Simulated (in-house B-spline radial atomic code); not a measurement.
Orbital energies and mean radii along the 40-electron series, configuration [Kr] 4d4. The effective charge is n√(-2ε), a non-relativistic measure. Computed with a radial B-spline atomic code at the basis-set limit: Dirac-Hartree-Fock, average of the configuration, finite nuclei.

```csv
ion,Z,energy of 3d5/2 (Eh),mean radius of 3d5/2 (bohr),energy of 4d5/2 (Eh),mean radius of 4d5/2 (bohr),energy of 4s1/2 (Eh),mean radius of 4s1/2 (bohr),energy of 4p3/2 (Eh),mean radius of 4p3/2 (bohr),effective charge of 3d5/2
Pa51+,91,-221.76,0.13975,-107.12,0.31589,-134.21,0.30053,-117.88,0.32152,63.18
U52+,92,?,?,?,?,?,?,?,?,?
Np53+,93,-236.08,0.13604,-114.72,0.30627,-143.95,0.29057,-126.03,0.31195,65.187
Pu54+,94,-243.4,0.13425,-118.61,0.30167,-148.97,0.28578,-130.22,0.30736,66.191
Am55+,95,?,?,?,?,?,?,?,?,?
Cm56+,96,?,?,?,?,?,?,?,?,?
Bk57+,97,-266.03,0.12916,-130.68,0.28867,-164.71,0.27203,-143.2,0.29432,69.199
Cf58+,98,-273.8,0.12754,-134.84,0.28458,-170.19,0.26765,-147.66,0.2902,70.202
Es59+,99,-281.67,0.12597,-139.05,0.2806,-175.78,0.26337,-152.2,0.28619,71.204
Fm60+,100,-289.66,0.12443,-143.33,0.27673,-181.49,0.25918,-156.81,0.28227,72.207
Md61+,101,-297.75,0.12293,-147.68,0.27296,-187.33,0.25507,-161.49,0.27845,73.209
```

(1) Fill in the row of U52+.

(2) Fill in the row of Am55+.

(3) Fill in the row of Cm56+.

(4) How does the screening of 3d5/2 change?

Results:

(1) energy of 3d5/2 (Eh): -228.86; mean radius of 3d5/2 (bohr): 0.13787; energy of 4d5/2 (Eh): -110.89; mean radius of 4d5/2 (bohr): 0.311; energy of 4s1/2 (Eh): -139.03; mean radius of 4s1/2 (bohr): 0.29549; energy of 4p3/2 (Eh): -121.92; mean radius of 4p3/2 (bohr): 0.31667; effective charge of 3d5/2: 64.183.

(2) energy of 3d5/2 (Eh): -250.83; mean radius of 3d5/2 (bohr): 0.13251; energy of 4d5/2 (Eh): -122.57; mean radius of 4d5/2 (bohr): 0.29721; energy of 4s1/2 (Eh): -154.1; mean radius of 4s1/2 (bohr): 0.28109; energy of 4p3/2 (Eh): -134.47; mean radius of 4p3/2 (bohr): 0.3029; effective charge of 3d5/2: 67.194.

(3) energy of 3d5/2 (Eh): -258.38; mean radius of 3d5/2 (bohr): 0.13081; energy of 4d5/2 (Eh): -126.6; mean radius of 4d5/2 (bohr): 0.29288; energy of 4s1/2 (Eh): -159.35; mean radius of 4s1/2 (bohr): 0.2765; energy of 4p3/2 (Eh): -138.8; mean radius of 4p3/2 (bohr): 0.29855; effective charge of 3d5/2: 68.197.

(4) Z less the effective charge goes from 27.82 at Z = 91 to 27.79 at Z = 101; as the effective charge is taken from the energy by the non-relativistic formula, relativistic binding enters this too.

Time and hardware: 11 timed runs behind this needed 0.53 to 1.3 s of wall time each (median 0.7 s), on one thread (processor not recorded).
